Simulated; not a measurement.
Values are calculated unless marked as measured or tabulated.
All-electron atom: the lutetium ion Lu+ in [Xe] 4f14 6s2 (the NIST ground configuration). Code: a radial shooting solver on a logarithmic mesh with Libxc functionals. Model: non-relativistic Kohn-Sham, PBE, spin-polarised, spherical densities, point nucleus; relativity is left out, which matters for an element this heavy.

Unscreened Slater integrals over Kohn-Sham orbitals (cm^-1). They are taken over the spin-up orbitals.

F0(6s,6s): 56555
F0(6s,4f): 74123
G3(6s,4f): 2141.3
F0(6s,5p): 70345
G1(6s,5p): 4929.9
F0(4f,4f): 296460
F2(4f,4f): 140130
F4(4f,4f): 87779
F6(4f,4f): 63112
F0(4f,5p): 169220
F2(4f,5p): 52823
G2(4f,5p): 24693
G4(4f,5p): 19432
F0(5p,5p): 138200
F2(5p,5p): 74411

The calculation behind this took 0.42 s on one thread (processor not recorded).
